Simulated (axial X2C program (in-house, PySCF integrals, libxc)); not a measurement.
Testing model relations on RgH

A bond curve at the CCSD(T) level, with spin–orbit coupling, was computed with an axial X2C code built on PySCF integrals (basis Rg dyall-cv3z [14s16p12d8f4g], H dyall-v3z [6s2p1d] (cores contracted in-house)) for the state Ω = 0 (closed shell). Its fit gives Re = 1.5247 Å, ωe = 2687.8 cm⁻¹, ωexe = 51 cm⁻¹ and αe = 1.969e-01 cm⁻¹; the masses are 282.0000 and 1.0078 u. Two-component means X2C with spin–orbit coupling and atomic mean-field Coulomb and Gaunt terms.

Correlated methods: 12 electrons correlated (number of frozen shells: Rg 6 s, 5 p, 3 d, 2 f; H none), 246 virtual spin orbitals or spinors in MP2, 110 natural virtuals in coupled cluster.

Question: Find the reduced mass, Be and the force constant.

Answer: From the CCSD(T) values: μ = 1.0042 u. Be = 16.8576/(μ Re²) = 7.221 cm⁻¹. k = 5.8918×10⁻⁷ μ ωe² = 4.27 mdyn/Å.

Question: Estimate the centrifugal constant by the Kratzer relation.

Answer: D = 4Be³/ωe² = 2.08e-04 cm⁻¹.

Question: Estimate De from a Morse curve and compare with the computed well depth of 2.890 eV to Rg + H.

Answer: De(Morse) = ωe²/(4ωexe) = 4.391 eV against 2.890 eV computed, a ratio of 1.52. The extrapolation overshoots: the well softens faster than a Morse curve, or the lowest atomic limit lies below the one to which the curve heads.

Question: Scale the constants to the deuteride (D 2.0141 u) within the Born–Oppenheimer picture.

Answer: ρ = √(μH/μD) = 0.7086; ωe = 1904.6, ωexe = 25.6, Be = 3.626 cm⁻¹; the zero-point energy falls by 385 cm⁻¹.

Question: A Morse curve ties αe to the other constants (Pekeris). How well does that hold?

Answer: αe(Morse) = 6Be²/ωe × (√(ωexe/Be) − 1) = 1.929e-01 cm⁻¹; the CCSD(T) curve gives 1.969e-01 cm⁻¹, a ratio of 0.98.

One determinant describes the state; a PBE0 search over occupations chose it and may have missed a lower one. De is counted from the lowest determinant-based energies of the atoms at the same level, without counterpoise correction. CCSD and (T) use frozen natural virtuals with an MP2 correction for the truncation; (T) itself is uncorrected, so its De runs slightly low.

Cost: a run of the calculation behind this (2 atoms in its input) took 81 s on one thread of Intel Xeon at 2.3 GHz. The host was shared, so the time is rough.
